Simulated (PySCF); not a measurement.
# How methods differ on the ionisation energy of Rf⁸³⁺

Rf⁸³⁺ [Ar] 3d3 (4F) → Rf⁸⁴⁺ [Ar] 3d2 (3F), as a difference of total energies. Calculation: PySCF 2.14, in an even-tempered Gaussian basis (16 s from 31 bohr⁻², ratio 2.5; 13 p from 40 bohr⁻², ratio 2.5; 7 d from 40 bohr⁻², ratio 2.5; 4 f from 140 bohr⁻², ratio 2.7; 3 g from 220 bohr⁻², ratio 2.7); the spin-free X2C one-electron Hamiltonian (Gaussian nucleus). Correlated levels: outer shells: [Ne] frozen; virtual orbitals above 40 to 60 times the deepest correlated orbital energy dropped. The calculations carry no spin-orbit coupling.

| method | ionisation energy (eV) |
| --- | --- |
| UHF | 11779.4 |
| LDA | 11775.5 |
| PBE | 11776.5 |
| PBE0 | 11777.7 |
| r2SCAN | 11780.5 |
| M06-L | 11783.5 |
| B97-3 | 11777.9 |
| MP2 (outer shells) | 11779.6 |
| SCS-MP2 (outer shells) | 11779.2 |

Spin-orbit coupling is strong in these open shells (close to jj coupling). The scalar numbers leave it out and a first-order estimate fails, so it can dominate the gap to the real levels.

Breit and QED terms and the two-electron picture change are absent.

For comparison: 11960 ± 190 eV (theoretical estimate listed by NIST; NIST Atomic Spectra Database, ionization energies).
